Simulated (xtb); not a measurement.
H$_{4}$Al$_{2}$Br$_{2}$O$_{4}$, singlet, at a GFN2-xTB geometry (such geometries of metal compounds can be far from the true shape). It is a saddle point at this level, not a minimum, and the zero-point energy counts the real modes only.

The xtb input:
```
$ xtb mol.xyz --gfn 2 --ohess --json

# file mol.xyz
12

Al     1.54394372    -0.03427294    -0.01592846
Al    -1.54387121     0.03434458     0.02174116
Br     0.04095161     1.85805360    -0.02771576
O      2.20325404    -0.02996790     1.48059210
H      2.62678664    -0.02870655     2.32255246
O      2.18066230    -0.06729671    -1.52177777
H      2.58767672    -0.08698611    -2.37161633
Br    -0.04105901    -1.85815971     0.01910545
O     -2.16565348     0.06711810     1.53389034
H     -2.56805634     0.08673342     2.38592666
O     -2.21795618     0.03044952    -1.46811707
H     -2.64604411     0.02931780    -2.30776785
```

Question: Give the zero-point energy at the level GFN2-xTB run with xtb.

Answer: 35.0 kcal/mol

Question: Give the harmonic frequencies (imaginary ones negative) at the level GFN2-xTB.

Answer: -23, 74, 121, 139, 139, 170, 175, 178, 178, 183, 218, 270, 296, 343, 348, 361, 384, 387, 391, 399, 407, 415, 772, 784, 999, 1007, 3833, 3834, 3835, 3836 cm⁻¹

Question: Predict the HOMO-LUMO gap from GFN2-xTB.

Answer: 6.77 eV

Question: Predict the dipole moment from GFN2-xTB.

Answer: 0.03 D
